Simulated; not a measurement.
Charge is removed step by step from the 5f (averaged over the sub-levels emptied) level of the neptunium ion Np3+, starting from [Rn] 5f4. Method: Dirac Kohn-Sham, PBE, spin-unpolarised, spherical densities, finite nucleus; open shells are shared between the two j in proportion to 2j + 1; Fermi nuclear charge, rms radius 5.7436 fm; computed with a radial shooting solver on a logarithmic mesh with Libxc functionals.

removed (e),E - E(0) (eV),eigenvalue (eV),E minus straight line (eV)
0,0.000,-26.861,0.000
0.1,2.754,-28.229,-0.637
0.2,5.646,-29.612,-1.137
0.3,8.677,-31.011,-1.498
0.4,11.849,-32.426,-1.717
0.5,15.163,-33.855,-1.795
0.6,18.621,-35.299,-1.729
0.7,22.223,-36.758,-1.518
0.8,25.973,-38.230,-1.160
0.9,29.870,-39.716,-0.655
1,33.916,-41.215,0.000

Removing the whole electron costs 33.916 eV by Delta-SCF, against 26.861 eV from minus the eigenvalue at the starting occupation. Slater's transition state (half an electron removed) gives 33.855 eV. Integrating minus the eigenvalue over the occupation (Janak's theorem) gives 33.916 eV. The mean slope of the eigenvalue, de/dn, is 14.4 eV per electron. Ionisation energy of Np3+ in the NIST Atomic Spectra Database: 33.8 eV (semi-empirical).

Beside tabulated values, note that spin-unpolarised runs miss the spin-polarisation part of the exchange energy of open shells.

Run times: 11 timed runs behind this needed 0.21 to 0.22 s of wall time each (median 0.22 s), on one thread (processor not recorded).
